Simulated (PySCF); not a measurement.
C$_{8}$H$_{12}$, charge +1, doublet, at a GFN2-xTB geometry (a state made from the parent by changing its charge; the spin is typed, not shown lowest); B3LYP/STO-3G in PySCF.

This input is right and runs as meant.

PySCF was given this input:
```python
from pyscf import gto, scf, dft

mol = gto.M(
    atom='''
C    -0.650118   -1.719502   -0.138704
C     0.699814   -1.664786   -0.132598
C     1.518393   -0.527560   -0.587468
C     1.514462    0.524312    0.600382
C     0.702224    1.663284    0.138568
C    -0.647591    1.720892    0.133179
C    -1.559162    0.611013    0.489579
C    -1.556242   -0.607677   -0.502844
H    -1.121948   -2.637151    0.186420
H     1.246164   -2.484115    0.318688
H     1.119944   -0.066997   -1.491422
H     2.547913   -0.827088   -0.771930
H     2.543012    0.821636    0.793606
H     1.107344    0.064612    1.500906
H     1.254151    2.481437   -0.308042
H    -1.114669    2.639546   -0.195943
H    -1.284614    0.218563    1.472581
H    -2.579019    0.987743    0.536796
H    -1.272493   -0.215824   -1.483469
H    -2.576464   -0.982222   -0.558747
''',
    basis='sto-3g',
    charge=1,
    spin=1,
    verbose=5,
)

mf = dft.UKS(mol)
mf.xc = 'b3lyp'
mf.kernel()
```

It converges to -308.00352 Eh.

Edit:
```diff
 mf = dft.UKS(mol)
-mf.xc = 'b3lyp'
+mf.xc_code = 'b3lyp'
 mf.kernel()
```

Question: Predict the outcome of the edited job.

Answer: The functional was set on a name that is no attribute, so the default LDA ran. The run ends without an error, but with the wrong result: -305.09595 Eh against -308.00352 Eh for the correct input (2.91 Eh). Signs: functional in use LDA,VWN in place of b3lyp.

Edit:
```diff
 mf.xc = 'b3lyp'
+mf.max_cycles = 200
+mf.conv_tol = 1e-2
 mf.kernel()
```

Question: What does the program do after this edit?

Answer: mf.max_cycles is no attribute (max_cycle is), and conv_tol is loose. The run ends without an error, but with the wrong result: -308.00246 Eh against -308.00352 Eh for the correct input (0.67 kcal/mol).

Edit:
```diff
 mf.xc = 'b3lyp'
+mf.grids.level = 0
 mf.kernel()
```

Question: What happens when this is run?

Answer: grids.level = 0 is too coarse. The run ends without an error, but with the wrong result: -308.02219 Eh against -308.00352 Eh for the correct input (-11.71 kcal/mol). Signs: electrons on the grid 58.995 in place of 59.000.

Edit:
```diff
 mf.xc = 'b3lyp'
+mf.max_cycle = 4
 mf.kernel()
```

Question: What happens when this is run?

Answer: max_cycle is too small for the SCF. The run doesn't converge: `SCF not converged.`.
